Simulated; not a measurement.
The silver ion Ag3+, 44 electrons, occupied as [Kr] 4d8. Method: scalar-relativistic Kohn-Sham, SOGGA, spin-polarised, spherical densities, finite nucleus; open shells are filled with parallel spins first (spin-orbit coupling, left out, can overturn this in heavy ions); Fermi nuclear charge, rms radius 4.5454 fm; computed with a radial shooting solver on a logarithmic mesh with Libxc functionals.

Local quantities along the radius. ELF = 1/(1 + alpha^2) is the electron localisation function; alpha = (tau - tau_W)/tau_unif compares the Pauli kinetic energy density with that of the uniform gas (summed over spins); -r V(r) is the screened charge that the Kohn-Sham potential of spin up presents (atomic units). tau is taken from the large components.

r (bohr),ELF,alpha,-r V(r)
0.00141,0.999,0.02258,46.70
0.001866,0.999,0.02304,46.60
0.002468,0.999,0.02421,46.46
0.003266,0.999,0.02634,46.27
0.004356,0.999,0.03003,46.02
0.005764,0.999,0.03600,45.70
0.007626,0.998,0.04609,45.27
0.01009,0.996,0.06416,44.72
0.01335,0.990,0.09917,44.01
0.01767,0.971,0.1740,43.12
0.02337,0.892,0.3488,42.00
0.03093,0.639,0.7510,40.61
0.04092,0.353,1.353,38.92
0.05458,0.356,1.346,36.84
0.07221,0.607,0.8049,34.49
0.09555,0.760,0.5627,31.77
0.1264,0.646,0.7401,28.69
0.1673,0.333,1.415,25.31
0.2213,0.425,1.164,21.80
0.2928,0.730,0.6080,18.28
0.3875,0.732,0.6058,14.95
0.5127,0.292,1.556,11.92
0.6838,0.314,1.478,9.287
0.9047,0.746,0.5828,7.110
1.197,0.712,0.6363,5.426
1.584,0.440,1.129,4.380
2.096,0.138,2.500,3.770
2.773,0.020,6.914,3.492
3.669,0.001,29.18,3.296
4.854,0.000,243.0,3.104

On this mesh the ELF has minima near r = 0.047, 0.19, 0.59 bohr, which separate the shells, and maxima near 0.096 (0.76), 0.34 (0.77), 1.0 (0.77).

Run time: the run behind this took 0.29 s (wall time) on one thread (processor not recorded).
